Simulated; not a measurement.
Cm III, configuration [Hg] 5f8 6p5.5 7p0.5 (fractional occupations, a model configuration). Method: Dirac Kohn-Sham, PBEsol, spin-unpolarised, spherical densities, finite nucleus; open shells fill j = l - 1/2 first; Fermi nuclear charge, rms radius 5.8153 fm; computed with a radial shooting solver on a logarithmic mesh with Libxc functionals.

Radial electron density D(r) = 4 pi r^2 rho(r):

r (bohr)  D(r) (e/bohr)
0.001162          34.82
0.0016            50.72
0.002203          71.47
0.003034          96.31
0.004179          122.3
0.005754          143.5
0.007925          152.7
0.01091           146.6
0.01503           134.7
0.0207            138.3
0.0285            166.6
0.03925           187.8
0.05405           168.0
0.07444           153.7
0.1033            182.0
0.1423            157.4
0.196             116.5
0.2699            135.4
0.3717            92.66
0.5118            48.46
0.7048            41.61
0.9707            25.32
1.337             14.09
1.841             6.554
2.535             1.759
3.491            0.3751
4.808            0.1185
6.621           0.02107
9.118         0.0009569

D(r) has 4 maxima, at r = 0.00812, 0.0396, 0.111, 0.272 bohr, and minima at 0.0169, 0.0698, 0.196 bohr, inside which lie 2.09, 10.87, 30.29 electrons.

Time and hardware: the calculation behind this took 0.29 s of wall time on one thread (processor not recorded).
